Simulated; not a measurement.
Mulliken charges of CH$_{3}$FOSi, SMILES `FC1O[SiH2]1` from ωB97M-V/def2-TZVPP (PBE0-D4/def2-TZVP geometry).

```
atom   x (Å)   y (Å)   z (Å)  charge (e)
  F1  -0.078  -1.493   1.283      -0.206
  C2   0.515  -0.495   0.576       0.128
  O3   0.479  -0.723  -0.823      -0.363
 Si4  -0.470   0.618  -0.472       0.357
  H5   1.518  -0.326   0.967       0.111
  H6  -1.929   0.437  -0.596      -0.010
  H7   0.026   1.915  -0.980      -0.017
```

**Question.** By hand: the dipole of these point charges (1 e Å = 4.8032 D).

**Answer.** Σ q r = (-0.072, 0.654, 0.070) e Å, of length 0.662 e Å = 3.18 D.

**Question.** How does the dipole of the full density compare? (Best estimate.)

**Answer.** Computed: (-0.076, 0.549, -0.035) e Å, 2.67 D; the point charges give 1.19 times that, at 10° from its direction.

Point charges leave out the atoms' own dipoles, such as those of lone pairs, and Mulliken's split depends on the basis, so the two needn't agree.

Wall-clock times of runs on this molecule (7 atoms): PBE0-D4/def2-TZVPP single point, 2.2 s; PBE0-D4/def2-TZVP vibrational analysis, 78 s. They ran on 2 threads of Arm Neoverse V1. The hosts were shared, so the times are rough. The program was a development build.
